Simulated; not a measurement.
Values are calculated unless marked as measured or tabulated.
Rf4+, 100 electrons, occupied as [Rn] 5f14.

Level of theory: Dirac Kohn-Sham, AM05, spin-unpolarised, spherical densities, point nucleus (a radial shooting solver on a logarithmic mesh with Libxc functionals).

Energy parts (hartree):
| part | energy |
|---|---|
| total | -38758.5090 |
| kinetic | 51995.7820 |
| electron-nucleus | -104176.9226 |
| Hartree | 14010.6345 |
| exchange-correlation | -588.0029 |

Orbitals (lengths in bohr, moments of r in powers of bohr; r(max) is where P^2 peaks):
orbital  occ.  eigenvalue (hartree)      <r>    r(max)       <r^4>  small-component weight
1s1/2       2             -5796.034  0.01120  0.006312   9.771e-08                1.72e-01
2s1/2       2             -1138.280  0.04611   0.03965  0.00001237                4.16e-02
2p1/2       2             -1100.868  0.03661   0.02711   6.788e-06                4.17e-02
2p3/2       4             -836.2003  0.04865   0.03778  0.00001648                3.31e-02
3s1/2       2             -299.0969   0.1212    0.1131   0.0004417                1.45e-02
3p1/2       2             -282.3065   0.1130    0.1038   0.0003663                1.45e-02
3p3/2       4             -219.3831   0.1345    0.1247   0.0006955                1.19e-02
3d3/2       4             -194.5404   0.1151   0.09487   0.0004258                1.18e-02
3d5/2       6             -182.8813   0.1211    0.1002   0.0005055                1.12e-02
4s1/2       2             -82.49282   0.2608    0.2505    0.008488                5.51e-03
4p1/2       2             -74.71437   0.2575    0.2457    0.008396                5.40e-03
4p3/2       4             -57.32449   0.2979    0.2847     0.01473                4.41e-03
4d3/2       4             -45.53420   0.2905    0.2709     0.01441                4.19e-03
4d5/2       6             -42.53486   0.3018    0.2814     0.01663                3.98e-03
4f5/2       6             -26.98751   0.2827    0.2328     0.01471                3.63e-03
4f7/2       8             -26.13502   0.2880    0.2373     0.01574                3.54e-03
5s1/2       2             -20.63480   0.5247    0.5053      0.1325                1.98e-03
5p1/2       2             -17.36095   0.5385    0.5141      0.1508                1.87e-03
5p3/2       4             -12.67836   0.6225    0.5906      0.2693                1.48e-03
5d3/2       4              -8.01555   0.6732    0.6197      0.3959                1.25e-03
5d5/2       6              -7.33465   0.7010    0.6430      0.4667                1.16e-03
6s1/2       2              -4.26019    1.137     1.046       2.960                4.99e-04
6p1/2       2              -3.23989    1.246     1.123       4.420                4.11e-04
6p3/2       4              -2.45506    1.489     1.334       8.995                2.86e-04
5f5/2       6              -2.11151   0.9197    0.7357       1.928                6.98e-04
5f7/2       8              -2.00059   0.9466    0.7515       2.193                6.63e-04
6d3/2       0              -1.35431    1.968     1.688       29.63                1.56e-04
7s1/2       0              -1.31393    2.577     2.386       75.53                1.06e-04
6d5/2       0              -1.29133    2.058     1.768       35.10                1.42e-04
7p1/2       0              -1.05791    2.929     2.708       127.2                8.43e-05

The highest occupied level is 5f7/2 at -54.439 eV. The density falls to 0.001 e/bohr^3 at r = 3.06 bohr. Summed over all electrons, <r^2> = 42.72 bohr^2, which gives a Langevin (diamagnetic) susceptibility term of -33.8 x 10^-6 cm^3/mol.

Cost: the run behind this needed 0.28 s of wall time on one thread (processor not recorded).
